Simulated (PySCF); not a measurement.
Ranking problems on computed properties.

Species are written as SMILES; each is one conformer at its optimised geometry, gas phase, non-relativistic unless stated. Electronic properties by PySCF.

The conformers computed, where there is a choice (atom-mapped SMILES and torsion angles):
- `[O:1]=[CH:2][NH:3][C@H:4]1[CH:5]=[CH:6][C@H:7]1[NH:8][CH:9]=[O:10]`: O1–C2–N3–C4 7°, C2–N3–C4–C5 -38°, C6–C7–N8–C9 167°, C7–N8–C9–O10 8°
- `[CH3:1][C:2](=[S:3])[O:4][CH2:5][O:6][SiH3:7]`: C1–C2–O4–C5 -179°, C2–O4–C5–O6 179°, O4–C5–O6–Si7 0°
- `[CH3:1][CH2:2][Si@H:3]1[CH2:4][C@H:5]([C:6]#[N:7])[CH2:8]1`: C1–C2–Si3–C4 80°
- `[CH3:1][CH2:2][CH2:3][CH2:4][Si@H:5]([CH3:6])[SiH3:7]`: C1–C2–C3–C4 180°, C2–C3–C4–Si5 -178°, C3–C4–Si5–C6 -59°
- `[CH2:1]=[CH:2][CH2:3]/[N:4]=[CH:5]\[C:6](=[CH2:7])[SiH3:8]`: C1–C2–C3–N4 129°, C2–C3–N4–C5 -115°, N4–C5–C6–C7 -83°
- `[CH3:1][C:2]([CH3:3])([CH3:4])[SiH2:5][CH2:6][SiH3:7]`: C1–C2–Si5–C6 60°, C2–Si5–C6–Si7 180°
- `[NH2:1][SiH2:2][C:3]#[C:4][CH2:5][CH:6]1[CH2:7][CH2:8]1`: C4–C5–C6–C7 -151°, H–N1–Si2–C3 -67°, H–N1–Si2–C3 69°
- `[CH3:1][CH2:2][CH2:3][CH:4]=[C:5]=[CH:6][SiH:7]([Cl:8])[Cl:9]`: C1–C2–C3–C4 179°, C2–C3–C4–C5 121°, C5–C6–Si7–Cl8 -2°
- `[CH2:1]=[C:2]([SiH3:3])/[CH:4]=[N:5]/[CH:6]1[CH2:7][CH2:8]1`: C1–C2–C4–N5 -179°, C4–N5–C6–C7 -147°
- `[CH2:1]=[CH:2][Si@@H:3]([N:4]=[CH2:5])[CH:6]1[CH2:7][CH2:8]1`: C1–C2–Si3–N4 7°, C2–Si3–N4–C5 -123°, C2–Si3–C6–C7 -162°
- `[CH2:1]=[CH:2][c:3]1[cH:4][c:5]([F:6])[n-:7][n:8]1`: C1–C2–C3–C4 0°

Question: Rank by dipole moment, lowest first (PBE0/pcSseg-1 at GFN2-xTB geometries).
A. `C(=C)C/N=C\C(=C)[SiH3]`
B. `CC[Si@H]1C[C@H](C#N)C1`
C. `CC(=S)OCO[SiH3]`
D. `O=CN[C@H]1C=C[C@H]1NC=O`
E. `C(C[Si@H](C)[SiH3])CC`

Answer: E (1.02 D), D (1.45 D), A (1.74 D), C (2.29 D), B (5.01 D).

Question: Rank by HOMO energy, highest first (PBE0/pcSseg-1 at GFN2-xTB geometries).
A. `N[SiH2]C#CCC1CC1`
B. `CC(C)(C)[SiH2]C[SiH3]`
C. `CC(=S)OCO[SiH3]`
D. `CCCC=C=C[SiH](Cl)Cl`
E. `C=CC/N=C\C(=C)[SiH3]`
F. `CC[Si@H]1C[C@H](C#N)C1`

Answer: C (-6.74 eV), E (-7.06 eV), A (-7.24 eV), D (-7.40 eV), B (-7.70 eV), F (-8.20 eV).

Q: By how much do the two ends of that ranking differ?

A: By 1.46 eV, between `CC(=S)OCO[SiH3]` and `CC[Si@H]1C[C@H](C#N)C1`.

Question: Rank by HOMO–LUMO gap, lowest first (PBE0/pcSseg-1 at GFN2-xTB geometries).
A. `C1(CC#C[SiH2]N)CC1`
B. `C=C([SiH3])/C=N/C1CC1`
C. `C=C[Si@@H](N=C)C1CC1`
D. `CCCC=C=C[SiH](Cl)Cl`
E. `CC(=S)OCO[SiH3]`
F. `CCCC[Si@H](C)[SiH3]`

Answer: E (5.25 eV), B (5.76 eV), C (6.10 eV), D (6.79 eV), A (7.39 eV), F (8.23 eV).

Q: By how much do the two ends of that ranking differ?

A: By 2.98 eV, between `CCCC[Si@H](C)[SiH3]` and `CC(=S)OCO[SiH3]`.

Question: Rank by smallest rotational constant, lowest first (GFN2-xTB).
A. `CC(=S)OCO[SiH3]`
B. `C=C[Si@@H](N=C)C1CC1`
C. `C=CC/N=C\C(=C)[SiH3]`
D. `[C]#CCCl` [radical]
E. `C(=C=C[SiH](Cl)Cl)CCC`
F. `C=Cc1cc(F)[n-]n1`

Answer: E (0.342 GHz), A (0.747 GHz), C (0.901 GHz), B (0.990 GHz), F (1.102 GHz), D (3.030 GHz).

Q: By how much do the two ends of that ranking differ?

A: By 2.688 GHz, between `[C]#CCCl` [doublet state] and `CCCC=C=C[SiH](Cl)Cl`.

Time and hardware: 12 timed runs behind this (inputs of 6 to 23 atoms) needed 18 s to 2.4 min of wall time each (median 56 s), on one thread of various Arm Neoverse and Intel Xeon processors (where recorded). Some hosts were shared, so the times are rough.
